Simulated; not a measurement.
All-electron atom: Gd2+ in [Xe] 4f(5/2: 6, 7/2: 1) 5d(3/2: 1, 5/2: 0) (the NIST ground configuration).

Calculated with a radial shooting solver on a logarithmic mesh with Libxc functionals: Dirac Kohn-Sham, BLYP, spin-unpolarised, spherical densities, finite nucleus; Fermi nuclear charge, rms radius 5.1569 fm.

Energy parts (Ry):
total: -22558.9130
kinetic: 24597.4402
electron-nucleus: -55351.3913
Hartree: 8695.6849
exchange-correlation: -500.6468

Orbitals (lengths in bohr, moments of r in powers of bohr; r(max) is where P^2 peaks; r(90%) holds 90 % of the orbital's charge):
| orbital | occ. | eigenvalue (Ry) | r(90%) | <r^4> | <1/r> | r(max) | small-component weight |
|---|---|---|---|---|---|---|---|
| 1s1/2 | 2 | -3679.456 | 0.0396 | 1.141e-06 | 71.65 | 0.01392 | 5.68e-02 |
| 2s1/2 | 2 | -608.0484 | 0.144 | 0.0001809 | 17.10 | 0.07917 | 1.26e-02 |
| 2p1/2 | 2 | -577.5010 | 0.128 | 0.0001119 | 17.08 | 0.05980 | 1.26e-02 |
| 2p3/2 | 4 | -526.3383 | 0.137 | 0.0001469 | 15.09 | 0.06563 | 1.17e-02 |
| 3s1/2 | 2 | -135.5275 | 0.359 | 0.007031 | 6.230 | 0.2245 | 3.97e-03 |
| 3p1/2 | 2 | -122.2744 | 0.351 | 0.006392 | 6.146 | 0.2117 | 3.92e-03 |
| 3p3/2 | 4 | -111.7815 | 0.369 | 0.007838 | 5.643 | 0.2240 | 3.66e-03 |
| 3d3/2 | 4 | -88.86619 | 0.341 | 0.005675 | 5.521 | 0.1780 | 3.54e-03 |
| 3d5/2 | 6 | -86.57980 | 0.347 | 0.006045 | 5.396 | 0.1814 | 3.47e-03 |
| 4s1/2 | 2 | -28.06731 | 0.795 | 0.1734 | 2.605 | 0.5159 | 1.27e-03 |
| 4p1/2 | 2 | -22.90728 | 0.822 | 0.1974 | 2.499 | 0.5202 | 1.19e-03 |
| 4p3/2 | 4 | -20.57008 | 0.865 | 0.2418 | 2.328 | 0.5464 | 1.10e-03 |
| 4d3/2 | 4 | -12.06406 | 0.947 | 0.3461 | 2.110 | 0.5541 | 9.32e-04 |
| 4d5/2 | 6 | -11.64169 | 0.963 | 0.3696 | 2.067 | 0.5626 | 9.07e-04 |
| 5s1/2 | 2 | -4.64047 | 1.92 | 5.901 | 1.002 | 1.196 | 2.71e-04 |
| 5p1/2 | 2 | -3.21793 | 2.18 | 9.815 | 0.8851 | 1.302 | 2.16e-04 |
| 5p3/2 | 4 | -2.89545 | 2.32 | 12.55 | 0.8245 | 1.379 | 1.92e-04 |
| 4f5/2 | 6 | -1.65016 | 1.47 | 2.582 | 1.531 | 0.5645 | 5.36e-04 |
| 4f7/2 | 1 | -1.59471 | 1.49 | 2.779 | 1.513 | 0.5694 | 5.26e-04 |
| 5d3/2 | 1 | -1.12483 | 3.66 | 75.01 | 0.5435 | 1.876 | 8.46e-05 |
| 5d5/2 | 0 | -1.09915 | 3.73 | 81.11 | 0.5312 | 1.918 | 8.11e-05 |

The highest occupied level is 5d3/2 at -15.304 eV. For comparison, the ionisation energy in NIST's Atomic Spectra Database is 20.54 eV (semi-empirical). In exact Kohn-Sham theory the highest level is minus the ionisation energy, but local and semilocal functionals leave it too shallow, through self-interaction and a potential that decays too fast; potentials with the right tail come closer. The density falls to 0.001 e/bohr^3 at r = 3.71 bohr. Summed over all electrons, <r^2> = 42.68 bohr^2, which gives a Langevin (diamagnetic) susceptibility term of -33.8 x 10^-6 cm^3/mol. The electron density at the nucleus is 6.287e+05 e/bohr^3.

Beside tabulated values, note that spin-unpolarised runs miss the spin-polarisation part of the exchange energy of open shells.

Run time: the run behind this needed 0.15 s of wall time on one thread (processor not recorded).
